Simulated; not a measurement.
Species: the tantalum ion Ta3+. Configuration: [Kr] 4d10 4f14 5s2 5p5 5d2 6p1 (not the ground configuration).

Method: scalar-relativistic Kohn-Sham, PW91, spin-polarised, spherical densities, finite nucleus; open shells are filled with parallel spins first (spin-orbit coupling, left out, can overturn this in heavy ions); Fermi nuclear charge, rms radius 5.3507 fm; computed with a radial shooting solver on a logarithmic mesh with Libxc functionals.

Energy parts (eV):
part                       energy
total                  -424509.32
kinetic                 466262.42
electron-nucleus      -1045764.11
Hartree                 163579.77
exchange-correlation     -8587.39

Orbitals (lengths in bohr, moments of r in powers of bohr; <r^-3> diverges for s and p1/2; r(90%) holds 90 % of the orbital's charge):
orbital  occ.  eigenvalue (eV)  r(90%)  <r^-3>
1s up       1        -67389.33  0.0340       -
1s down     1        -67389.22  0.0340       -
2s up       1        -11609.12   0.122       -
2s down     1        -11608.96   0.122       -
2p up       3        -10180.89   0.115   18750
2p down     3        -10180.71   0.115   18750
3s up       1        -2687.119   0.300       -
3s down     1        -2687.034   0.300       -
3p up       3        -2262.124   0.306    4159
3p down     3        -2262.023   0.306    4159
3d up       5        -1765.442   0.288   537.6
3d down     5        -1765.303   0.288   537.6
4s up       1        -576.5715   0.659       -
4s down     1        -576.3571   0.659       -
4p up       3        -437.1289   0.709   959.5
4p down     3        -436.9103   0.709   959.5
4d up       5        -258.4446   0.785   105.6
4d down     5        -258.1669   0.784   105.7
4f up       7         -60.9286    1.06   17.32
4f down     7         -60.3260    1.05   17.51
5s up       1        -109.0737    1.56       -
5s down     1        -106.9448    1.55       -
5p up       3         -74.7375    1.83   139.8
5p down     2         -72.2177    1.82   142.7
5d up       2         -35.1162    2.61   8.806
5d down     0         -32.3637    2.64   8.797
6p up       1         -23.0638    4.36   24.00

The highest occupied level is 6p up at -23.064 eV. The configuration is held as typed, so some empty levels lie below it. The spin density at the nucleus is -14.07 e/bohr^3 (1s -1.35, 2s -0.36, 3s 0.75, 4s 1.05, 5s -14.15). The density falls to 0.001 e/bohr^3 at r = 4.10 bohr. The electron density at the nucleus is 1.395e+06 e/bohr^3 (large components only). Summed over all electrons, <r^2> = 42.16 bohr^2, which gives a Langevin (diamagnetic) susceptibility term of -33.4 x 10^-6 cm^3/mol. Spin moment in Bohr magnetons: 4.

Time and hardware: the calculation behind this took 0.32 s of wall time on one thread (processor not recorded).
